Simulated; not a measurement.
Results of a calculation; reference values are marked as such.
Removal energies from the bohrium ion Bh+, [Rn] 5f14 6d(3/2: 4, 5/2: 0) 7s2, by Delta-SCF beside the eigenvalue of the level emptied. Level of theory: Dirac Kohn-Sham, BLYP, spin-unpolarised, spherical densities, finite nucleus; Fermi nuclear charge, rms radius of each element as measured or else 0.836 A^(1/3) + 0.57 fm (a radial shooting solver on a logarithmic mesh with Libxc functionals). Sub-shells are occupied by j as written (lower j first in brackets).

removed from                             final configuration  Delta-SCF (eV)  -eigenvalue (eV)
6d3/2                       [Rn] 5f14 6d(3/2: 3, 5/2: 0) 7s2          18.396            13.433
7s1/2                       [Rn] 5f14 6d(3/2: 4, 5/2: 0) 7s1          18.431            14.532
5f7/2         [Rn] 5f(5/2: 6, 7/2: 7) 6d(3/2: 4, 5/2: 0) 7s2          50.491            42.047
5f5/2         [Rn] 5f(5/2: 5, 7/2: 8) 6d(3/2: 4, 5/2: 0) 7s2          54.712            46.131

Run times: 5 timed runs behind this took 0.15 to 0.16 s of wall time each (median 0.15 s), on one thread (processor not recorded).
